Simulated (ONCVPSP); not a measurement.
**PBE ONCV dataset for neodymium, scalar-relativistic all-electron reference.**

The input file (ONCVPSP 4.0.1):

```
# ATOM AND REFERENCE CONFIGURATION
# atsym  z   nc   nv     iexc    psfile
  Nd 60.00    9    4        4      upf
#
#   n    l    f
    1    0    2.00
    2    0    2.00
    2    1    6.00
    3    0    2.00
    3    1    6.00
    3    2   10.00
    4    0    2.00
    4    1    6.00
    4    2   10.00
    4    3    4.00
    5    0    2.00
    5    1    6.00
    6    0    0.50
#
# PSEUDOPOTENTIAL AND OPTIMIZATION
# lmax
    3
#
#   l,   rc,      ep,       ncon, nbas, qcut
    0    2.80    0.00    4    8    3.60
    1    1.70    0.00    5    8    5.30
    2    2.10    0.17    4    9    4.80
    3    1.50    0.00    3    8   11.50
#
# LOCAL POTENTIAL
# lloc, lpopt,  rc(5),   dvloc0
    4    5    1.15    6.00
#
# VANDERBILT-KLEINMAN-BYLANDER PROJECTORs
# l, nproj, debl
    0    3    0.30
    1    2    3.30
    2    2    2.60
    3    2    0.50
#
# MODEL CORE CHARGE
# icmod, fcfact, rcfact
    2    0.40    0.90
#
# LOG DERIVATIVE ANALYSIS
# epsh1, epsh2, depsh
   -3.00    5.00    0.02
#
# OUTPUT GRID
# rlmax, drl
    6.00    0.01
#
# TEST CONFIGURATIONS
# ncnf
    4
# nvcnf
#   n    l    f
    4
    4    3    4.00
    5    0    2.00
    5    1    6.00
    6    0    2.00
#
    4
    4    3    4.00
    5    0    2.00
    5    1    6.00
    6    0    1.00
#
    4
    4    3    4.00
    5    0    2.00
    5    1    6.00
    6    0    0.00
#
    4
    4    3    3.00
    5    0    2.00
    5    1    6.00
    6    0    2.00
#
```

Command:

```bash
oncvpsp.x < Nd.dat > Nd.out
```

Resulting log (shortened: citation, most of the input echo, consistency checks and plot data are left out):

```
ONCVPSP  (Optimized Norm-Conservinng Vanderbilt PSeudopotential)
scalar-relativistic version 4.0.1

#   n    l    f        energy (Ha)
    1    0    2.00    -1.5954018E+03
    2    0    2.00    -2.5832950E+02
    2    1    6.00    -2.3095547E+02
    3    0    2.00    -5.6309818E+01
    3    1    6.00    -4.7678119E+01
    3    2   10.00    -3.5708914E+01
    4    0    2.00    -1.1469531E+01
    4    1    6.00    -8.6433316E+00
    4    2   10.00    -4.6272879E+00
    4    3    4.00    -4.0406494E-01
    5    0    2.00    -1.8306783E+00
    5    1    6.00    -1.1540757E+00
    6    0    0.50    -3.9571264E-01

Reference configufation results
  iterations    31
  all-electron total energy (Ha)   -9.62359721D+03

Begin loop to  construct optimized pseudo wave functions
and semi-local pseudopoentials for all angular momenta

WARNING wellstate: negative energy specified for n= 7 l=  0
WARNING scattering state with energy  0.25000000
WARNING will be used for the first projector

   Wellstate for l =  0  n =  7
     eigenvalue =   0.2500
     asymptotic potential =   0.7500
     half-point radius =  5.4473

Calculating optimized projector #   1

 for l=   0

    Fraction of norm inside rc  0.986910
    Optimizing pswf for qcut=   3.60 a_B^-1,  ecut=   6.49 Ha
    Residual kinetic energy error=  1.08D-05 Ha

    Energy error per electron        Cutoff
         Ha          eV             Ha
         0.01000     0.27211        2.34
         0.00100     0.02721        3.24
         0.00010     0.00272        4.05
         0.00001     0.00027        7.44

Calculating optimized projector #   2

 for l=   0

    Fraction of norm inside rc  0.184171
    Optimizing pswf for qcut=   3.60 a_B^-1,  ecut=   6.49 Ha
    Residual kinetic energy error=  1.03D-04 Ha

    Energy error per electron        Cutoff
         Ha          eV             Ha
         0.01000     0.27211        2.07
         0.00100     0.02721        2.98
         0.00010     0.00272        6.88
         0.00001     0.00027       25.60

Calculating optimized projector #   3

 for l=   0

    Fraction of norm inside rc  0.195556
    Optimizing pswf for qcut=   3.60 a_B^-1,  ecut=   6.49 Ha
    Residual kinetic energy error=  3.23D-04 Ha

    Energy error per electron        Cutoff
         Ha          eV             Ha
         0.01000     0.27211        2.47
         0.00100     0.02721        5.00
         0.00010     0.00272        7.97
         0.00001     0.00027       19.26

   Wellstate for l =  1  n =  7
     eigenvalue =   2.1459
     asymptotic potential =   2.6459
     half-point radius =  3.1160

Calculating optimized projector #   1

 for l=   1

    Fraction of norm inside rc  0.532893
    Optimizing pswf for qcut=   5.29 a_B^-1,  ecut=  13.99 Ha
    Residual kinetic energy error=  2.84D-03 Ha

    Energy error per electron        Cutoff
         Ha          eV             Ha
         0.01000     0.27211       11.11
         0.00100     0.02721       23.29
         0.00010     0.00272       55.40
         0.00001     0.00027       66.67

Calculating optimized projector #   2

 for l=   1

    Fraction of norm inside rc  0.067579
    Optimizing pswf for qcut=   5.29 a_B^-1,  ecut=  13.99 Ha
    Residual kinetic energy error=  3.48D-03 Ha

    Energy error per electron        Cutoff
         Ha          eV             Ha
         0.01000     0.27211       11.64
         0.00100     0.02721       23.79
         0.00010     0.00272       76.47
         0.00001     0.00027       91.60

WARNING wellstate: moderately localized bound state found for n= 5 l=  2
WARNING scattering state with energy  0.05000000
WARNING will be used for the first projector

   Wellstate for l =  2  n =  6
     eigenvalue =   0.0500
     asymptotic potential =   0.5500
     half-point radius =  6.6017

   Wellstate for l =  2  n =  7
     eigenvalue =   2.6500
     asymptotic potential =   3.1500
     half-point radius =  3.4257

Calculating optimized projector #   1

 for l=   2

    Fraction of norm inside rc  0.138119
    Optimizing pswf for qcut=   4.80 a_B^-1,  ecut=  11.52 Ha
    Residual kinetic energy error=  6.53D-06 Ha

    Energy error per electron        Cutoff
         Ha          eV             Ha
         0.01000     0.27211        4.59
         0.00100     0.02721        6.52
         0.00010     0.00272        8.09
         0.00001     0.00027        9.86

Calculating optimized projector #   2

 for l=   2

    Fraction of norm inside rc  0.117442
    Optimizing pswf for qcut=   4.80 a_B^-1,  ecut=  11.52 Ha
    Residual kinetic energy error=  4.88D-05 Ha

    Energy error per electron        Cutoff
         Ha          eV             Ha
         0.01000     0.27211        7.18
         0.00100     0.02721        8.51
         0.00010     0.00272       10.13
         0.00001     0.00027       27.34

   Wellstate for l =  3  n =  5
     eigenvalue =   0.0959
     asymptotic potential =   0.5959
     half-point radius =  6.5214

Calculating optimized projector #   1

 for l=   3

    Fraction of norm inside rc  0.798495
    Optimizing pswf for qcut=  11.49 a_B^-1,  ecut=  66.05 Ha
    Residual kinetic energy error=  4.66D-06 Ha

    Energy error per electron        Cutoff
         Ha          eV             Ha
         0.01000     0.27211       47.04
         0.00100     0.02721       54.10
         0.00010     0.00272       59.34
         0.00001     0.00027       64.37

Calculating optimized projector #   2

 for l=   3

    Fraction of norm inside rc  0.041085
    Optimizing pswf for qcut=  11.49 a_B^-1,  ecut=  66.05 Ha
    Residual kinetic energy error=  5.62D-07 Ha

    Energy error per electron        Cutoff
         Ha          eV             Ha
         0.01000     0.27211       38.31
         0.00100     0.02721       47.67
         0.00010     0.00272       55.10
         0.00001     0.00027       60.52

Construct Vanderbilt / Kleinmman-Bylander projectors

B matrix Hermiticity error, ll=   0
   1   2    1.1650E-04
   1   3   -1.7496E-04
   2   3    2.4832E-05

  Orthonormal projector coefficients  9.0500E+00  2.3842E+00  5.7232E-01

B matrix Hermiticity error, ll=   1
   1   2   -3.1935E-04

  Orthonormal projector coefficients  8.4221E+00  1.3625E+00

B matrix Hermiticity error, ll=   2
   1   2    1.1639E-04

  Orthonormal projector coefficients  4.3604E+00  6.3932E-01

B matrix Hermiticity error, ll=   3
   1   2    5.3215E-05

  Orthonormal projector coefficients -1.3030E+01 -3.9257E+00

Model core correction analysis
  based on d2Exc/dn_idn_j

d2excae - all-electron derivatives

   -1.741236D-02   -1.350090D-02   -1.073736D-02   -2.867990D-03
   -1.350058D-02   -2.569845D-02   -2.252223D-02   -2.915067D-03
   -1.073706D-02   -2.252218D-02   -2.293063D-02   -5.251667D-03
   -2.868793D-03   -2.915594D-03   -5.253902D-03   -3.759669D-02

d2excps - pseudofunction derivatives with no core correction

   -4.781584D-02   -2.930594D-02   -1.493383D-02   -4.579964D-03
   -2.930475D-02   -3.184435D-02   -2.077572D-02   -4.131293D-03
   -1.493427D-02   -2.077544D-02   -2.483313D-02   -5.071712D-03
   -4.581021D-03   -4.131036D-03   -5.073952D-03   -3.780018D-02

rms 2nd derivative error    9.732639E-03

amplitude prefactor, scale prefactor
   11.3925    1.1579

d2excps - pseudofunction derivatives with core correction

   -2.558972D-02   -1.828948D-02   -1.237686D-02   -3.252721D-03
   -1.828950D-02   -1.978997D-02   -1.896497D-02   -2.538406D-03
   -1.237653D-02   -1.896459D-02   -2.410237D-02   -4.870018D-03
   -3.253544D-03   -2.538916D-03   -4.872257D-03   -3.758196D-02

rms 2nd derivative error    3.359449E-03

Pseudoatom total energy  -56.859130

Diagnostic tests using Vanderbilt-Kleinman-Bylander pseudopotentials
  1 or more projectors used as specified by nproj input data

   l    rcore       rmatch      e in        delta e   norm test  slope test

   0   2.8139847   2.8994233  -1.8306783   0.0000004   1.0001185   1.0001075
   0   2.8139847   2.8994233  -0.3957126   0.0000003   1.0000196   1.0000161
   0   2.8139847   2.8994233   0.2500000   0.0000030   1.0001084   1.0001084

   1   1.7025166   1.7542087  -1.1540757  -0.0000063   1.0000745   1.0000974
   1   1.7025166   1.7542087   2.1459243   0.0000222   1.0004497   1.0004497

   2   2.1116340   2.1757478   0.0500000   0.0000035   1.0000991   1.0000991
   2   2.1116340   2.1757478   2.6500000   0.0000486   1.0002704   1.0002704

   3   1.5015291   1.5471188  -0.4040649  -0.0000221   1.0001836   1.0001239
   3   1.5015291   1.5471188   0.0959351  -0.0000038   1.0003171   1.0003171

 Testing for bound ghosts
   n   l    E NL Schr. Eq   E Basis Diag.   E Cutoff

   1   0       -1.830678       -1.830603     44.47
   2   0       -0.395712       -0.393183     44.47

   2   1       -1.154082       -1.153457    104.12

   3   2       -0.380559       -0.373805     99.60

   4   3       -0.404087       -0.401489    172.44

 Testing for highly-localized positive-energy ghosts
       l    <radius>/rc     E Basis Diag.   E Cutoff

       0        0.189033        1.392740     44.47  WARNING - GHOST(+)

       1        0.775239        6.584021    104.12  WARNING - GHOST(+)

Test configuration 0

   n   l     f        eae           eps        diff
   1   0  2.0000-1595.40180255
   2   0  2.0000 -258.32950468
   2   1  6.0000 -230.95546898
   3   0  2.0000  -56.30981831
   3   1  6.0000  -47.67811856
   3   2 10.0000  -35.70891354
   4   0  2.0000  -11.46953145
   4   1  6.0000   -8.64333158
   4   2 10.0000   -4.62728791
   4   3  4.0000   -0.40406494   -0.40408709   -2.21D-05
   5   0  2.0000   -1.83067832   -1.83067789    4.29D-07
   5   1  6.0000   -1.15407567   -1.15408196   -6.28D-06
   6   0  0.5000   -0.39571264   -0.39571232    3.17D-07

    Total energies and differences
      AE_ref= -9.62359721D+03  AE_tst= -9.62359721D+03  dif=  0.00D+00
      PS_ref= -5.68591299D+01  PS_tst= -5.68591299D+01  dif=  3.68D-12
      PSP excitation error= -3.68D-12

Test configuration 1

   n   l     f        eae           eps        diff
   1   0  2.0000-1595.05963554
   2   0  2.0000 -257.98917174
   2   1  6.0000 -230.61490311
   3   0  2.0000  -55.97180871
   3   1  6.0000  -47.34006124
   3   2 10.0000  -35.37064077
   4   0  2.0000  -11.13077455
   4   1  6.0000   -8.30426339
   4   2 10.0000   -4.28771236
   4   3  4.0000   -0.06437669   -0.06294462    1.43D-03
   5   0  2.0000   -1.48702078   -1.48755007   -5.29D-04
   5   1  6.0000   -0.81176856   -0.81227565   -5.07D-04
   6   0  2.0000   -0.12869980   -0.12877858   -7.88D-05

    Total energies and differences
      AE_ref= -9.62359721D+03  AE_tst= -9.62398475D+03  dif= -3.88D-01
      PS_ref= -5.68591299D+01  PS_tst= -5.72463576D+01  dif= -3.87D-01
      PSP excitation error= -3.19D-04

Test configuration 2

   n   l     f        eae           eps        diff
   1   0  2.0000-1595.27747701
   2   0  2.0000 -258.20594581
   2   1  6.0000 -230.83182339
   3   0  2.0000  -56.18716517
   3   1  6.0000  -47.55544773
   3   2 10.0000  -35.58615903
   4   0  2.0000  -11.34663090
   4   1  6.0000   -8.52032069
   4   2 10.0000   -4.50410251
   4   3  4.0000   -0.28104706   -0.28036452    6.83D-04
   5   0  2.0000   -1.70631656   -1.70636869   -5.21D-05
   5   1  6.0000   -1.03057301   -1.03076163   -1.89D-04
   6   0  1.0000   -0.30128733   -0.30131192   -2.46D-05

    Total energies and differences
      AE_ref= -9.62359721D+03  AE_tst= -9.62377116D+03  dif= -1.74D-01
      PS_ref= -5.68591299D+01  PS_tst= -5.70331281D+01  dif= -1.74D-01
      PSP excitation error=  4.05D-05

Test configuration 3

   n   l     f        eae           eps        diff
   1   0  2.0000-1595.53513128
   2   0  2.0000 -258.46193054
   2   1  6.0000 -231.08799272
   3   0  2.0000  -56.44119771
   3   1  6.0000  -47.80951793
   3   2 10.0000  -35.84041023
   4   0  2.0000  -11.60115973
   4   1  6.0000   -8.77507814
   4   2 10.0000   -4.75921651
   4   3  4.0000   -0.53560608   -0.53658958   -9.83D-04
   5   0  2.0000   -1.96352089   -1.96360864   -8.77D-05
   5   1  6.0000   -1.28557034   -1.28538262    1.88D-04

    Total energies and differences
      AE_ref= -9.62359721D+03  AE_tst= -9.62337475D+03  dif=  2.22D-01
      PS_ref= -5.68591299D+01  PS_tst= -5.66366174D+01  dif=  2.23D-01
      PSP excitation error= -5.67D-05

Test configuration 4

   n   l     f        eae           eps        diff
   1   0  2.0000-1595.58762365
   2   0  2.0000 -258.54004196
   2   1  6.0000 -231.16245473
   3   0  2.0000  -56.55331092
   3   1  6.0000  -47.92088193
   3   2 10.0000  -35.94878101
   4   0  2.0000  -11.69415225
   4   1  6.0000   -8.86163281
   4   2 10.0000   -4.83423018
   4   3  3.0000   -0.56118157   -0.54467033    1.65D-02
   5   0  2.0000   -1.91224202   -1.93401623   -2.18D-02
   5   1  6.0000   -1.20612788   -1.20370060    2.43D-03
   6   0  2.0000   -0.35611237   -0.35729414   -1.18D-03

    Total energies and differences
      AE_ref= -9.62359721D+03  AE_tst= -9.62368339D+03  dif= -8.62D-02
      PS_ref= -5.68591299D+01  PS_tst= -5.69547140D+01  dif= -9.56D-02
      PSP excitation error=  9.39D-03
```

The run took about 7 s on one core of a shared server CPU.
